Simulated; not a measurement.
Reaction (formal exchange of groups at a Zr–C bond): `[CH3][Zr]([OH])([OH])[OH]` + `FCCI` → `[OH][Zr]([OH])([OH])[I]` + `CCCF`

Gas-phase electronic energies from the program, PBE0-D4/def2-TZVP geometries. CCSD(T)/CBS is the MP2 limit (def2-TZVPP, def2-QZVPP) plus CCSD(T) − MP2 in def2-TZVPP, frozen cores. DFT in def2-TZVPP. HSE06 is defined as in plane-wave codes. Elements past krypton have def2 core potentials. For I, Zr outer-core shells are correlated without core-valence functions, which leaves a few kJ/mol of doubt a bond. One conformer a species, not always the lowest.

`[CH3][Zr]([OH])([OH])[OH]`:

Z-matrix (Å, degrees):
```
C
Zr 1 2.233
H 1 1.096 2 111.2
H 1 1.096 2 111.2 3 120.0
H 1 1.096 2 111.2 3 -120.0
O 2 1.925 1 105.5 3 -60.1
O 2 1.925 1 105.5 3 179.9
O 2 1.925 1 105.5 3 59.9
H 6 0.952 2 165.7 1 149.8
H 7 0.952 2 165.7 1 149.9
H 8 0.952 2 165.7 1 149.9
```

`FCCI`:

Cartesian coordinates in Å:
```
F -1.373 -1.094 0.631
C -0.781 0.053 0.128
C 0.689 -0.212 -0.056
I 1.631 1.539 -0.831
H -1.263 0.296 -0.823
H -0.954 0.865 0.838
H 1.181 -0.438 0.888
H 0.871 -1.008 -0.774
```

`[OH][Zr]([OH])([OH])[I]`:

Cartesian coordinates in Å:
```
O 0.729 1.024 1.343
Zr -0.009 0.174 -0.197
O 1.088 -1.296 -0.723
O -1.780 -0.431 0.175
I -0.107 2.003 -2.268
H 0.849 1.416 2.204
H 1.796 -1.929 -0.797
H -2.567 -0.962 0.262
```

`CCCF`:

```xyz
11

C     0.924    0.787   -0.431
C    -0.203    0.337    0.482
C    -0.817   -0.975    0.064
F     0.127   -1.990    0.123
H     1.724    0.044   -0.455
H     1.353    1.732   -0.093
H     0.568    0.929   -1.455
H     0.155    0.242    1.512
H    -1.005    1.084    0.498
H    -1.183   -0.931   -0.967
H    -1.643   -1.258    0.723
```

| level | ΔE (kJ/mol) |
| --- | --- |
| HSE06-D4 | -211.8 |
| CCSD/def2-SVP | -233.1 |
| MP2/def2-TZVPP | -214.2 |
| MP2/def2-QZVPP | -210.5 |

What does CCSD(T)/CBS give? (Best estimate.)

The calculation gave: -202.3 kJ/mol. The listed levels differ from it by -9.5, -30.8, -11.9, -8.2 kJ/mol.

Largest T1 diagnostic among the species: 0.016.

From r2SCAN to r2SCAN0 (25 % exact exchange), in def2-TZVPP and without D4, ΔE moves by −7.0 kJ/mol. At CCSD(T), def2-SVP lies −30.8 kJ/mol from the extrapolated value and def2-TZVPP −6.0 kJ/mol. Leaving LDA and LC-ωPBE aside and taking each functional with its dispersion term where it has one, the values, not all of them listed here, spread over 25.4 kJ/mol, from PBE-QIDH to BLYP-D4. LDA lies −9.0 kJ/mol from PBE without D4.

CCSD(T)/CBS has its own doubt, a few kJ/mol and more with outer-core shells, so smaller differences from it don't rank the levels.

Wall times of runs on species here (8 to 11 atoms): BLYP-D4/def2-TZVPP single point (4 runs), 1.3 to 2.8 s each on 2 to 4 threads; HSE06-D4/def2-TZVPP single point, 3.3 s on 2 threads; PBE0-D4/def2-TZVPP single point (4 runs), 1.7 to 3.7 s each on 2 to 4 threads; MP2/def2-QZVPP single point (4 runs), 13 to 23 s each on 2 to 4 threads; PBE0-D4/def2-TZVP relaxation (4 runs), 10 to 63 s each on 2 to 4 threads; CCSD(T)/def2-TZVPP single point (4 runs), 36 s to 7.9 min each on 2 to 4 threads. They ran on Arm Neoverse V1 or Intel Xeon Platinum 8175M (where recorded). Some hosts were shared, so the times are rough. The program was a development build.
